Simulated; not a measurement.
Db1.9+, 103.1 electrons, occupied as [Hg] 5f14 6p(1/2: 2, 3/2: 3.1) 6d2 7s2 (fractional occupations, a model configuration). All-electron calculation, Dirac Kohn-Sham, PBEsol, spin-unpolarised, spherical densities, point nucleus; open shells fill j = l - 1/2 first. Program: a radial shooting solver on a logarithmic mesh with Libxc functionals.

Normalised radial functions P(r) = r R(r) (large component), r in bohr:

r	6d5/2
0.0005561	0.0000
0.0006526	0.0000
0.0007597	0.0000
0.0008915	0.0000
0.001038	0.0000
0.001208	0.0000
0.001418	0.0000
0.001651	0.0000
0.001937	0.0001
0.002255	0.0001
0.002646	0.0001
0.003081	0.0002
0.003587	0.0003
0.004209	0.0005
0.0049	0.0008
0.00575	0.0012
0.006694	0.0018
0.007793	0.0026
0.009145	0.0040
0.01065	0.0059
0.01249	0.0088
0.01454	0.0127
0.01693	0.0182
0.01987	0.0262
0.02313	0.0365
0.02715	0.0505
0.0316	0.0673
0.03708	0.0885
0.04317	0.1111
0.05026	0.1340
0.05898	0.1549
0.06866	0.1667
0.08058	0.1637
0.0938	0.1400
0.1092	0.0922
0.1281	0.0166
0.1492	-0.0704
0.1751	-0.1592
0.2038	-0.2170
0.2392	-0.2242
0.2784	-0.1656
0.3241	-0.0475
0.3804	0.1128
0.4428	0.2545
0.5197	0.3402
0.605	0.3264
0.7043	0.2132
0.8265	0.0109
0.9622	-0.2186
1.129	-0.4504
1.314	-0.6240
1.53	-0.7299
1.796	-0.7613
2.091	-0.7222
2.453	-0.6260
2.856	-0.5022
3.352	-0.3610
3.902	-0.2376
4.542	-0.1399
5.33	-0.0700
6.206	-0.0310
7.282	-0.0109
8.478	-0.0033

6d5/2 (empty): eigenvalue -19.002 eV, 3 radial nodes at r = 0.132, 0.341, 0.833 bohr, <r> = 2.15 bohr, 90 % of the charge inside 3.23 bohr.

The run behind this took 0.26 s of wall time on one thread (processor not recorded).
